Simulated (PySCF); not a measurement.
**ThH2, singlet: molecular constants**

All numbers come from B3LYP/[Th Stuttgart RSC 1997 with ECP60, H def2-TZVP], scalar-relativistic core potentials, density fitting, no spin–orbit coupling, PySCF.

The structure is a minimum.

```xyz
3
charge 0 multiplicity 1, angstrom
Th    0.0000    0.0000   -0.0096
H     1.7911    0.0000    0.9192
H    -1.7911    0.0000    0.9192
```

| Item | Value |
| --- | --- |
| Point group | C2v |
| Bond lengths | Th–H 2.018 Å (×2) |
| Bond angles | H–Th–H 125.2° |
| Principal polarisabilities | 94.9, 124.3, 136.0 bohr³ |
| Heat capacity Cp at 298.15 K | 38.5 J/(mol K) |
| Enthalpy at 298.15 K above 0 K | 10.42 kJ/mol |
| Entropy at 298.15 K and 1 bar | 240.7 J/(mol K) |
| Highest occupied level | -4.42 eV |
| Rotational symmetry number | 2 |
| Principal quadrupole moments (Buckingham, traceless) about the centre of mass | -2.10, 0.93, 1.17 D Å |
| Dipole moment | 1.42 D |
| Lowest empty level | -2.42 eV |
| Rotational constants | 9.779, 2.607, 2.058 cm⁻¹ |
| Zero-point energy | 21.7 kJ/mol |

Harmonic modes (masses in u: Th 232.038, H 1.008):
```json
{"symmetry": "a1", "ω (cm⁻¹)": "558", "IR (km/mol)": "6.2"}
{"symmetry": "b2", "ω (cm⁻¹)": "1514", "IR (km/mol)": "539"}
{"symmetry": "a1", "ω (cm⁻¹)": "1559", "IR (km/mol)": "81.7"}
```

In C2v the vibrations span 2a1 + b2. Here b1 is antisymmetric to the molecular plane and b2 lies in it.

Charges (e):
| atom | Mulliken | Löwdin | polar tensor | Mayer order to Th1 |
| --- | --- | --- | --- | --- |
| Th1 | 0.34 | 0.29 | 0.54 | – |
| H2,3 | -0.17 | -0.15 | -0.27 | 0.97 |

Mulliken populations on Th1 (electrons outside its core potential): s 5.57, p 12.14, d 11.69, f 0.26.

Outer orbital energies (eV). occupied: -24.52, -24.44, -24.44, -8.37, -7.32, -4.42; empty: -2.42, -2.41, -2.20, -1.86.

Other isomers or separated fragments may lie lower. At this level a broken-symmetry Ms = 0 minimum of C2v symmetry lies 6 kJ/mol below this structure. At the minimum of this search the closed-shell solution is unstable towards spin polarisation, so a lower open-shell solution exists. No spin–orbit coupling is included, which matters more the heavier the element.

The final relaxation and frequency run took 96 s on 2 threads of a shared Arm Neoverse V2 host, with 99 basis functions and 10 gradients; the process peaked at 1.3 GiB.
